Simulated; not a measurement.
The numbers below are computed, except where a source is named.
Task: Spin polarisation of the 6d1 shell in Ac. Start: [Rn] 6d(up 0.5, down 0.5) 7s2; electrons of 6d are moved from spin down to spin up, other shells keep equal spins. Code: a radial shooting solver on a logarithmic mesh with Libxc functionals. Model: scalar-relativistic Kohn-Sham, PBEsol, spin-polarised, spherical densities, finite nucleus; Fermi nuclear charge, rms radius of each element as measured or else 0.836 A^(1/3) + 0.57 fm. Estimate the energy gained and the exchange splitting at a moment of 1 Bohr magnetons.

Result: At moment 1 the spin-polarisation energy is -0.111 eV and the 6d exchange splitting 0.445 eV, that is 0.445 eV per Bohr magneton; E = -I m^2/4 would give I = 0.444 eV.

Timing: of two timed runs behind this, the shorter took 0.32 s of wall time and the longer 0.34 s, on one thread (processor not recorded).
